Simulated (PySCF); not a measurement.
**Basis-set dependence of population analyses: `OB(O)OC(F)(F)F`**

Species: CH₂BF₃O₃.
Cartesian coordinates in Å at the PBE0-D3(BJ)/def2-SVP level; atoms count from 1:
```
atom  x, y, z in Å
O1     0.6485    1.5001   -0.6950
B2     1.0231    0.3475   -0.1108
O3     2.3206    0.1260    0.1739
O4     0.1217   -0.6865    0.2324
C5    -1.2021   -0.5679    0.1980
F6    -1.7664   -1.7402    0.4103
F7    -1.6506    0.2895    1.1155
F8    -1.6321   -0.1116   -0.9956
H9    -0.2738    1.5433   -0.9639
H10    2.4608   -0.7147    0.6199
```

PBE0 throughout (PySCF), one geometry, spherical d and f functions. The structure is a single PBE0-D3(BJ)/def2-SVP conformer in the gas phase; no vibrational or solvent corrections. Atoms taken as equivalent share a column and are averaged.

Mulliken charges (e):

```csv
basis,functions,O1/O3,B2,O4,C5,F6/F7/F8,H9/H10
STO-3G,42,-0.331,+0.424,-0.310,+0.432,-0.118,+0.236
6-31G,76,-0.599,+0.783,-0.540,+0.906,-0.256,+0.409
pcSseg-0,76,-0.644,+0.942,-0.700,+1.198,-0.317,+0.400
6-31G*,116,-0.590,+0.618,-0.493,+1.061,-0.294,+0.438
cc-pVDZ,122,-0.094,+0.030,-0.226,+0.564,-0.163,+0.155
def2-SVP,122,-0.135,+0.083,-0.261,+0.588,-0.175,+0.193
aug-cc-pVDZ,202,-0.464,+0.706,-0.515,+1.664,-0.436,+0.190
"6-311+G(2d,p)",228,-0.718,+1.624,-1.014,+1.153,-0.321,+0.319
def2-TZVP,260,-0.387,+0.357,-0.291,+0.517,-0.159,+0.334
cc-pVTZ,268,-0.227,+0.163,-0.196,+0.495,-0.147,+0.217
IGLO-III,300,-0.528,+0.886,-0.415,+0.502,-0.174,+0.302
pcSseg-2,316,-0.381,+0.680,-0.441,+0.785,-0.232,+0.216
```

IAO charges (e):

```json
{"basis": "STO-3G", "functions": "42", "O1/O3": "-0.378", "B2": "+0.433", "O4": "-0.324", "C5": "+0.548", "F6/F7/F8": "-0.152", "H9/H10": "+0.277"}
{"basis": "6-31G", "functions": "76", "O1/O3": "-0.518", "B2": "+0.594", "O4": "-0.408", "C5": "+0.865", "F6/F7/F8": "-0.253", "H9/H10": "+0.372"}
{"basis": "pcSseg-0", "functions": "76", "O1/O3": "-0.497", "B2": "+0.566", "O4": "-0.409", "C5": "+0.874", "F6/F7/F8": "-0.254", "H9/H10": "+0.362"}
{"basis": "6-31G*", "functions": "116", "O1/O3": "-0.542", "B2": "+0.650", "O4": "-0.436", "C5": "+0.958", "F6/F7/F8": "-0.276", "H9/H10": "+0.370"}
{"basis": "cc-pVDZ", "functions": "122", "O1/O3": "-0.537", "B2": "+0.627", "O4": "-0.427", "C5": "+0.949", "F6/F7/F8": "-0.274", "H9/H10": "+0.374"}
{"basis": "def2-SVP", "functions": "122", "O1/O3": "-0.531", "B2": "+0.621", "O4": "-0.425", "C5": "+0.949", "F6/F7/F8": "-0.275", "H9/H10": "+0.370"}
{"basis": "aug-cc-pVDZ", "functions": "202", "O1/O3": "-0.556", "B2": "+0.645", "O4": "-0.428", "C5": "+0.963", "F6/F7/F8": "-0.279", "H9/H10": "+0.386"}
{"basis": "6-311+G(2d,p)", "functions": "228", "O1/O3": "-0.559", "B2": "+0.653", "O4": "-0.431", "C5": "+0.962", "F6/F7/F8": "-0.279", "H9/H10": "+0.386"}
{"basis": "def2-TZVP", "functions": "260", "O1/O3": "-0.559", "B2": "+0.659", "O4": "-0.435", "C5": "+0.974", "F6/F7/F8": "-0.282", "H9/H10": "+0.384"}
{"basis": "cc-pVTZ", "functions": "268", "O1/O3": "-0.559", "B2": "+0.657", "O4": "-0.435", "C5": "+0.972", "F6/F7/F8": "-0.281", "H9/H10": "+0.384"}
{"basis": "IGLO-III", "functions": "300", "O1/O3": "-0.562", "B2": "+0.658", "O4": "-0.433", "C5": "+0.968", "F6/F7/F8": "-0.281", "H9/H10": "+0.386"}
{"basis": "pcSseg-2", "functions": "316", "O1/O3": "-0.561", "B2": "+0.659", "O4": "-0.435", "C5": "+0.973", "F6/F7/F8": "-0.282", "H9/H10": "+0.385"}
```

Hirshfeld charges (e):

```csv
basis,functions,O1/O3,B2,O4,C5,F6/F7/F8,H9/H10
STO-3G,42,-0.183,+0.225,-0.218,+0.324,-0.089,+0.152
6-31G,76,-0.243,+0.280,-0.208,+0.317,-0.090,+0.183
pcSseg-0,76,-0.250,+0.281,-0.202,+0.314,-0.087,+0.184
6-31G*,116,-0.245,+0.277,-0.195,+0.305,-0.086,+0.180
cc-pVDZ,122,-0.242,+0.272,-0.190,+0.303,-0.084,+0.175
def2-SVP,122,-0.248,+0.282,-0.193,+0.313,-0.087,+0.177
aug-cc-pVDZ,202,-0.251,+0.303,-0.198,+0.315,-0.088,+0.173
"6-311+G(2d,p)",228,-0.253,+0.308,-0.201,+0.316,-0.089,+0.175
def2-TZVP,260,-0.254,+0.304,-0.197,+0.312,-0.088,+0.176
cc-pVTZ,268,-0.253,+0.301,-0.195,+0.310,-0.086,+0.174
IGLO-III,300,-0.254,+0.308,-0.198,+0.315,-0.088,+0.174
pcSseg-2,316,-0.256,+0.310,-0.196,+0.313,-0.088,+0.174
```

Some averages cover members that differ in this geometry, most widely: O1/O3, Mulliken in aug-cc-pVDZ -0.497 to -0.431; H9/H10, Mulliken in aug-cc-pVDZ +0.159 to +0.221; F6/F7/F8, Mulliken in def2-SVP -0.201 to -0.147; F6/F7/F8, Mulliken in cc-pVTZ -0.172 to -0.120 e.

Question: Which scheme is steadiest as the basis changes?

Answer: Largest range over the bases for any column: Hirshfeld 0.08 e, IAO 0.43 e, Mulliken 1.59 e. Hirshfeld charges move least and Mulliken charges most, counted in e. Without the minimal STO-3G basis the ranges are Hirshfeld 0.04, IAO 0.11, Mulliken 1.59 e.

Question: How much do the charges still move between the two largest bases, IGLO-III and pcSseg-2?

Answer: At most, over all atoms: Mulliken 0.283 e, IAO 0.005 e, Hirshfeld 0.002 e.

Question: What do the same runs give for the total energy, the frontier levels and the dipole moment?

Answer: 
| basis | energy (Eh) | HOMO (eV) | LUMO (eV) | μ (D) |
| --- | --- | --- | --- | --- |
| STO-3G | -580.7191 | -5.58 | 5.44 | 0.98 |
| 6-31G | -588.7394 | -9.71 | 1.36 | 1.35 |
| pcSseg-0 | -587.5590 | -9.74 | 1.44 | 1.42 |
| 6-31G* | -588.9233 | -9.44 | 2.02 | 1.12 |
| cc-pVDZ | -588.9796 | -9.52 | 1.63 | 0.93 |
| def2-SVP | -588.5038 | -9.64 | 1.49 | 0.98 |
| aug-cc-pVDZ | -589.0282 | -9.93 | -0.34 | 0.94 |
| 6-311+G(2d,p) | -589.1418 | -9.97 | -0.20 | 0.99 |
| def2-TZVP | -589.2034 | -9.90 | 0.55 | 1.01 |
| cc-pVTZ | -589.1751 | -9.83 | 0.99 | 0.96 |
| IGLO-III | -589.2121 | -9.93 | 0.34 | 0.96 |
| pcSseg-2 | -589.2014 | -9.96 | 0.31 | 0.99 |

The dipole is fixed by the density alone, so its range of 0.49 D shows that the density itself changes with the basis, not only its division among atoms.

Cost: 12 timed runs behind this (inputs of 10 atoms) took 3.1 to 46 s of wall time each (median 16 s), on one thread of Arm Neoverse V2. Of these: PBE0/STO-3G NMR shielding, 3.1 s; PBE0/6-31G NMR shielding, 6 s; PBE0/6-31G* NMR shielding, 9.4 s; PBE0/6-311+G(2d,p) NMR shielding, 24 s; PBE0/cc-pVTZ NMR shielding, 34 s; PBE0/pcSseg-2 NMR shielding, 46 s. The times give a sense of scale, and aren't a controlled comparison. The hosts were shared, so the times are rough.
